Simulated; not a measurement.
Program: an electronic-structure code.

A structure relaxed at PBE0-D4/def2-TZVP, charge 0, multiplicity 1:

Cartesian coordinates in Å:
```
F 2.180 -0.226 -0.681
C 1.178 -0.322 0.253
C -0.154 -0.236 -0.420
F -0.392 -1.279 -1.240
O -0.555 0.999 -0.946
C -1.293 0.488 0.116
F -1.190 1.170 1.272
H 1.277 0.494 0.971
H 1.267 -1.284 0.764
H -2.319 0.196 -0.090
```

(1) Give its formula and SMILES.

(2) Summarise the bond lengths by kind.

## Answers

(1) C3H3F3O, `FC[C@]1(F)O[C@@H]1F`.

(2) 3 × C–F 1.346 to 1.372 Å; 2 × C–C 1.453 to 1.494 Å; 3 × C–H 1.087 to 1.094 Å; 2 × C–O 1.390 to 1.401 Å.

Wall-clock time of a run on this molecule (10 atoms): PBE0-D4/def2-TZVP relaxation, 27 s. It ran on 4 threads of Arm Neoverse V1. The host was shared, and the program was a development build.
